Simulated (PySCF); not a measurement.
# How methods differ on the ionisation energy of Fr⁶³⁺

Fr⁶³⁺ [Ar] 3d6 (5D) → Fr⁶⁴⁺ [Ar] 3d5 (6S), as a difference of total energies. Computed with PySCF 2.14 in an even-tempered Gaussian basis (17 s from 18 bohr⁻², ratio 2.5; 13 p from 24 bohr⁻², ratio 2.5; 7 d from 24 bohr⁻², ratio 2.5; 4 f from 90 bohr⁻², ratio 2.7; 3 g from 140 bohr⁻², ratio 2.7), with the spin-free X2C one-electron Hamiltonian (Gaussian nucleus). Correlated levels: outer shells: [Ne] frozen; virtual orbitals above 40 to 60 times the deepest correlated orbital energy dropped. The calculations carry no spin-orbit coupling.

```tsv
method	ionisation energy (eV)
UHF	7054.9
LDA	7056.1
PBE	7058.2
PBE0	7057.9
r2SCAN	7058.6
revPBE	7058.1
r2SCAN0	7058.3
MP2 (outer shells)	7056.1
SCS-MP2 (outer shells)	7056.4
```

Spin-orbit coupling is strong in these open shells (close to jj coupling). The scalar numbers leave it out and a first-order estimate fails, so it can dominate the gap to the real levels.

Breit and QED terms and the two-electron picture change are absent.

For comparison: 7013 ± 19 eV (theoretical estimate listed by NIST; NIST Atomic Spectra Database, ionization energies).
